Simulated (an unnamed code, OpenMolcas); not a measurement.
# CH6FNSi (SMILES CN[SiH2]F): the vertical energy of the triplet above the singlet, rung by rung

The species is CH6FNSi (10 atoms), meant as a singlet with charge 0. SMILES: `CN[SiH2]F`. Geometry: relaxed at PBE0-D4/def2-TZVP. This is one conformer, not always the lowest.

Each level gives the vertical energy of the triplet above the singlet (eV). The values are calculated.

| level | kind | program | value (eV) | CPU time (all runs) |
| --- | --- | --- | --- | --- |
| HF/cc-pVDZ | Hartree–Fock | unnamed code | 6.41 | 11 s |
| SVWN5/cc-pVDZ | LDA | unnamed code | 6.27 | 15 s |
| PBE/cc-pVDZ | GGA | unnamed code | 6.23 | 25 s |
| M06-L/cc-pVDZ | meta-GGA | OpenMolcas | 6.73 | – |
| M06-2X/cc-pVDZ | hybrid meta-GGA | OpenMolcas | 6.73 | – |
| CAM-B3LYP/cc-pVDZ | range-separated hybrid | unnamed code | 6.67 | 44 s |
| B2PLYP/cc-pVDZ | double hybrid | unnamed code | 6.70 | 42 s |
| CCSD/cc-pVDZ | coupled cluster or CI | unnamed code | 6.89 | 2.1 min |

The values span 6.23 to 6.89 eV. A triplet this far above the singlet is often a Rydberg-like or dissociative state; sets without diffuse functions put Rydberg states too high. Times are those of the runs behind each value, whatever else they computed, on shared processors of several kinds: orders of magnitude only.

Hardware used for the timed run behind this: one thread of Arm Neoverse V2. The host was shared, and the unnamed code was a development build.
